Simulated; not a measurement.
Ligand exchange: C3H7Cl + Si(CH3)(SiH3)Cl2 → C3H10Si + Si(CH3)Cl3

Species: C3H7Cl `CC(C)Cl`, singlet; Si(CH3)(SiH3)Cl2, singlet; C3H10Si `CC(C)[SiH3]`, singlet; Si(CH3)Cl3 (methyltrichlorosilane), singlet. The partners trade Cl for SiH3: C–Cl and Si–SiH3 bonds give way to C–SiH3 and Si–Cl.

Shapes, held fixed at every level: PBE0-D4/def2-TZVP. Programs: an electronic-structure code. The zero-point and thermal change to 298 K, harmonic and unscaled (PBE0-D4/def2-TZVP), is -0.2 kJ/mol.

(1) Estimate ΔH(298 K) of this reaction.

Results:

(1) The highest level, CCSD(T)/CBS estimate, gives ΔH(298 K) = -131.4 kJ/mol; the levels span -138.1 to -130.9. The column of differences is taken from that level and isn't an error. No measured value is set beside it here. The CBS estimate extrapolates MP2 from def2-TZVPP and def2-QZVPP and adds CCSD(T) − MP2 in the triple-zeta set, cores frozen. Core time is wall time times threads, on shared x86 and Arm servers, and rough.

| level | kind | ΔH(298 K) (kJ/mol) | less CCSD(T)/CBS estimate | core time (sum over the molecules) |
| --- | --- | --- | --- | --- |
| HF/def2-TZVPP | Hartree–Fock | -133.6 | -2.2 | – |
| BHLYP-D4/def2-TZVPP | global hybrid | -133.0 | -1.6 | 50 s |
| wB97M-V/def2-TZVPP | range-separated hybrid | -138.1 | -6.7 | 3 min |
| B2PLYP/def2-TZVPP | double hybrid | -130.9 | +0.5 | 83 s |
| CCSD/def2-SVP | coupled cluster or CI | -131.1 | +0.3 | – |
| CCSD(T)/def2-TZVPP | coupled cluster or CI | -131.1 | +0.3 | 39 min |
| CCSD(T)/CBS estimate | coupled cluster or CI | -131.4 | 0.0 | 44 min |

Cost: 24 of the runs behind this (inputs of 8 to 14 atoms) took 2.1 s to 6.8 min of wall time each (median 8.5 s), on 2 to 4 threads of AMD EPYC 7B13 or Arm Neoverse V1 (where recorded). For example: BHLYP-D4/def2-TZVPP single point (4 runs), 2.8 to 4.8 s each; PBE0-D4/def2-TZVP vibrational analysis (4 runs), 96 s to 3.4 min each. The times give a sense of scale, and aren't a controlled comparison. Some hosts were shared, and the program was a development build.
